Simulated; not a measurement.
All-electron atom: neutral plutonium in [Rn] 5f6 7s2.

Calculated with a radial shooting solver on a logarithmic mesh with Libxc functionals: Dirac Kohn-Sham, PBE, spin-unpolarised, spherical densities, point nucleus; open shells fill j = l - 1/2 first.

Energy parts (hartree):
total: -29692.1428
kinetic: 36900.8883
electron-nucleus: -77140.3189
Hartree: 11045.8288
exchange-correlation: -498.5409

Orbitals (lengths in bohr, moments of r in powers of bohr; <r^-3> diverges for s and p1/2):
orbital  occ.  eigenvalue (hartree)       <r^4>      <r^2>  <r^-3>      <r>  small-component weight
1s1/2       2             -4487.169   1.739e-07  0.0002456       -  0.01320                1.34e-01
2s1/2       2             -844.7655  0.00002336   0.003608       -  0.05462                3.18e-02
2p1/2       2             -814.8431  0.00001330   0.002476       -  0.04412                3.19e-02
2p3/2       4             -658.1040  0.00002606   0.003640   38220  0.05464                2.67e-02
3s1/2       2             -214.6298   0.0008303    0.02336       -   0.1424                1.09e-02
3p1/2       2             -201.0860   0.0007024    0.02096       -   0.1336                1.09e-02
3p3/2       4             -164.7623    0.001146    0.02706    9568   0.1525                9.36e-03
3d3/2       4             -143.6149   0.0007213    0.02024    1707   0.1313                9.26e-03
3d5/2       6             -136.3411   0.0008287    0.02186    1297   0.1369                8.88e-03
4s1/2       2             -55.30113     0.01667     0.1079       -   0.3089                4.00e-03
4p1/2       2             -49.17052     0.01691     0.1074       -   0.3069                3.90e-03
4p3/2       4             -39.59766     0.02631     0.1344    2554   0.3440                3.31e-03
4d3/2       4             -29.92698     0.02726     0.1331   429.4   0.3398                3.10e-03
4d5/2       6             -28.18014     0.03076     0.1415   317.2   0.3508                2.96e-03
4f5/2       6             -15.45790     0.03160     0.1335   79.36   0.3380                2.62e-03
4f7/2       8             -14.99422     0.03349     0.1376   74.07   0.3433                2.56e-03
5s1/2       2             -12.30936      0.2937     0.4579       -   0.6399                1.31e-03
5p1/2       2              -9.89534      0.3503     0.4956       -   0.6643                1.21e-03
5p3/2       4              -7.57389      0.5515     0.6212   616.5   0.7439                1.01e-03
5d3/2       4              -4.05827      0.9215     0.7805   86.30   0.8288                8.07e-04
5d5/2       6              -3.71385       1.057     0.8347   62.74   0.8570                7.61e-04
6s1/2       2              -1.78016       7.389      2.260       -    1.422                3.13e-04
6p1/2       2              -1.08896       12.48      2.877       -    1.598                2.46e-04
6p3/2       4              -0.72882       23.69      3.919   89.74    1.861                1.80e-04
7s1/2       2              -0.14102       602.8      19.49       -    4.143                3.29e-05
5f5/2       6              -0.07605       22.85      2.691   6.673    1.432                3.29e-04
5f7/2       0              -0.03969       37.39      3.131   5.906    1.519                3.07e-04

The highest occupied level is 5f5/2 at -2.069 eV. For comparison, the ionisation energy in NIST's Atomic Spectra Database is 6.026 eV (measured). In exact Kohn-Sham theory the highest level is minus the ionisation energy, but local and semilocal functionals leave it too shallow, through self-interaction and a potential that decays too fast; potentials with the right tail come closer.

Beside tabulated values, note that spin-unpolarised runs miss the spin-polarisation part of the exchange energy of open shells.

Time and hardware: the run behind this took 0.32 s (wall time) on one thread of Intel Xeon Platinum 8259CL. The host was shared with other jobs.
